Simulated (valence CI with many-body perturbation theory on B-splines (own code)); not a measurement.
## Valence orbitals of Ts LXXIX

Method: configuration interaction combined with many-body perturbation theory (CI+MBPT): three valence electrons over a frozen Dirac-Fock core [Kr], a basis of 7 s, 7 p, 8 d, 6 f, 4 g, 1 h functions for each j, with the one-electron correlation potential Σ1 (screened to all orders), the two-electron term Σ2, the three-electron term Σ3, Breit, model QED; selected single and double excitations, second order for the rest, scaled by the run's own slope (own B-spline code, finite nucleus).

The last digits are not significant, and no measured levels were compared; by estimate large intervals hold to a few tenths of a per cent, small ones and those within an open d or f shell to about a per cent. Excitations out of the core, of the other parity, are not computed and may begin above about 269 eV (a cautious bound); beyond it only levels of the ground parity were kept, without lifetimes. The start configuration was taken from a lighter ion of the sequence.

These are the spectroscopic orbitals of the CI (the correlating ones are not listed), shaped by the core and the other valence electrons. h is the expectation value of the core's Dirac-Fock operator, without the valence repulsion; Σ1 is computed up to l = 3 at one energy for each symmetry, that of its lowest orbital but kept below the first core excitation, so for empty shells it is not the orbital's own correlation shift; Breit and QED include the response of the core.

```csv
Orbital,h (hartree),Σ1 (cm⁻¹),Breit (cm⁻¹),QED (cm⁻¹),⟨r⟩ (bohr)
5s1/2,-180.95,-15150,48535,31093,0.3404
6s1/2,-118.57,-6086,25024,16591,0.5193
7s1/2,-83.723,-3205,14413,9851,0.7364
5p1/2,-176.68,-16966,73638,8140,0.3371
6p1/2,-116.24,-7002,38970,4397,0.5181
7p1/2,-82.32,-3719,22167,2627,0.7373
5p3/2,-156.29,-10874,28633,8290,0.3838
6p3/2,-105.2,-4921,15852,4655,0.5743
7p3/2,-75.665,-2739,11612,2850,0.8036
4d3/2,-245.1,-28001,62528,-2454,0.2149
5d3/2,-149.97,-13988,28415,-709,0.3739
6d3/2,-101.71,-6622,15751,-330,0.5696
4d5/2,-237.54,-24812,40030,577,0.2234
5d5/2,-146.38,-13406,18732,616,0.3841
6d5/2,-99.715,-6254,10565,394,0.5819
4f5/2,-223.45,-51133,27112,-4173,0.1978
5f5/2,-140.11,-13944,12043,-1677,0.3635
4f7/2,-220.98,-39701,12668,-2424,0.2016
5f7/2,-138.89,-12529,5667,-868,0.3677
5g7/2,-134.19,,1336,-897,0.3315
5g9/2,-133.67,,-641,-505,0.3338
```

Among the shells of the start configuration 4d3, Σ1 is largest in size for 4d3/2, where it is 0.052 % of h.

Lowest root of each symmetry, sizes in configuration state functions:

```csv
J,Parity,Roots,Reference,Variational,Second order,Change by selected CI (cm⁻¹),Change by second order (cm⁻¹)
1/2,even,2,59,2172,2438,-3531,-1
3/2,even,5,105,4014,4270,-3986,-1
5/2,even,5,127,4784,5565,-2842,-1
7/2,even,3,123,4498,6084,-3342,-1
9/2,even,3,107,3862,5512,-3219,-1
11/2,even,1,75,2589,4694,-3040,-1
1/2,odd,1,75,2074,2539,-3137,-1
7/2,odd,1,154,4046,6558,-2517,-2
9/2,odd,1,129,3513,5850,-2587,-1
```

Cost: the calculation behind this took 26 s (wall time) on one thread of Intel Xeon at 2.3 GHz. The host was shared, so the time is rough.
